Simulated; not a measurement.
Values are calculated unless marked as measured or tabulated.
All-electron atom: Rh27+ in [He] 2s2 2p5 3s2 3p6 3d1 (not the ground configuration). Code: a radial shooting solver on a logarithmic mesh with Libxc functionals. Model: scalar-relativistic Kohn-Sham, BLYP, spin-unpolarised, spherical densities, point nucleus.

Local quantities along the radius. ELF = 1/(1 + alpha^2) is the electron localisation function; alpha = (tau - tau_W)/tau_unif compares the Pauli kinetic energy density with that of the uniform gas. tau is taken from the large components.

r (bohr),ELF,alpha
0.002403,1.000,0.02150
0.003006,0.999,0.02277
0.003731,0.999,0.02462
0.00463,0.999,0.02736
0.005793,0.999,0.03156
0.00719,0.999,0.03765
0.008995,0.998,0.04744
0.01116,0.996,0.06273
0.01397,0.992,0.08986
0.01733,0.981,0.1375
0.02169,0.948,0.2338
0.02691,0.849,0.4218
0.03367,0.611,0.7982
0.04179,0.368,1.311
0.05228,0.299,1.533
0.06489,0.426,1.160
0.08053,0.653,0.7291
0.1007,0.783,0.5261
0.125,0.742,0.5900
0.1564,0.390,1.251
0.1942,0.145,2.428
0.2429,0.346,1.374
0.3015,0.765,0.5536
0.3771,0.868,0.3900
0.4681,0.814,0.4774
0.5856,0.535,0.9325
0.7268,0.112,2.811
0.9093,0.004,15.17
1.128,0.000,145.4

On this mesh the ELF has minima near r = 0.052, 0.19 bohr, which separate the shells, and maxima near 0.11 (0.79), 0.38 (0.87).

Self-consistent cycle (total energy in hartree, residual of the potential): 1: -4172.243519, 4e+01; 2: -4181.207902, 3e+01; 3: -4188.288307, 3e-01; 4: -4188.301715, 2e-01; 5: -4188.299063, 2e-03; 6: -4188.299048, 1e-04; 7: -4188.299048, 2e-05; 8: -4188.299048, 1e-05; 9: -4188.299048, 5e-06; 10: -4188.299048, 3e-06; 11: -4188.299048, 1e-06; 12: -4188.299048, 7e-09.

Cost: the calculation behind this needed 0.09 s of wall time on one thread (processor not recorded).
